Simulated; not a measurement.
Species: Bh. Configuration: [Rn] 5f14 6d5 7s2. Calculated with a radial shooting solver on a logarithmic mesh with Libxc functionals: scalar-relativistic Kohn-Sham, BLYP, spin-polarised, spherical densities, finite nucleus; open shells are filled with parallel spins first (spin-orbit coupling, left out, can overturn this in heavy ions); Fermi nuclear charge, rms radius 5.97 fm (estimated from 0.836 A^(1/3) + 0.57 fm).

Local quantities along the radius. ELF = 1/(1 + alpha^2) is the electron localisation function; alpha = (tau - tau_W)/tau_unif compares the Pauli kinetic energy density with that of the uniform gas (summed over spins); r v_xc is r times the local exchange-correlation potential of spin up (hartree bohr); s = |grad rho|/(2 (3 pi^2)^(1/3) rho^(4/3)) is the reduced gradient; -r V(r) is the screened charge that the Kohn-Sham potential of spin up presents (atomic units). tau is taken from the large components.

r (bohr),ELF,alpha,r v_xc,s,-r V(r)
0.0005508,1.000,0.01273,-0.1575,1.270,106.6
0.0007524,1.000,0.01529,-0.1790,1.088,106.4
0.001036,1.000,0.01911,-0.2068,0.9442,106.2
0.001416,0.999,0.02481,-0.2405,0.8405,105.8
0.001949,0.999,0.03436,-0.2820,0.7680,105.4
0.002663,0.997,0.05078,-0.3283,0.7281,104.8
0.003668,0.993,0.08350,-0.3792,0.7171,104.0
0.005011,0.977,0.1523,-0.4277,0.7342,102.9
0.0069,0.907,0.3206,-0.4698,0.7696,101.5
0.009427,0.667,0.7071,-0.4994,0.7751,99.69
0.01298,0.371,1.303,-0.5253,0.6319,97.32
0.01788,0.388,1.256,-0.5927,0.3660,94.31
0.02442,0.644,0.7431,-0.7381,0.2873,90.67
0.03363,0.750,0.5777,-0.8599,0.3867,86.03
0.04595,0.541,0.9216,-0.8936,0.4787,80.53
0.06328,0.356,1.344,-0.9285,0.2893,73.85
0.08645,0.631,0.7646,-1.156,0.2157,66.44
0.119,0.620,0.7833,-1.238,0.3988,57.91
0.1626,0.332,1.419,-1.188,0.2819,48.97
0.224,0.658,0.7210,-1.476,0.2075,39.73
0.306,0.588,0.8362,-1.437,0.4821,31.09
0.4214,0.312,1.484,-1.256,0.3113,23.06
0.5757,0.643,0.7453,-1.488,0.2803,16.21
0.7928,0.512,0.9755,-1.405,0.4628,10.38
1.083,0.476,1.049,-1.297,0.5216,6.431
1.492,0.502,0.9969,-1.213,0.6727,3.843
2.038,0.430,1.151,-1.095,0.7838,2.302
2.806,0.469,1.063,-0.9403,0.9752,1.364
3.834,0.381,1.274,-0.7234,1.634,0.8259
5.279,0.111,2.833,-0.5091,3.477,0.5226
7.212,0.007,11.90,-0.3021,9.370,0.3030
9.932,0.000,112.4,-0.1770,35.76,0.1770

On this mesh the ELF has minima near r = 0.015, 0.063, 0.16, 0.42 bohr, which separate the shells, and maxima near 0.034 (0.75), 0.10 (0.70), 0.26 (0.71), 0.58 (0.64), 1.3 (0.51), 2.8 (0.47).

The run behind this took 0.47 s of wall time on one thread (processor not recorded).
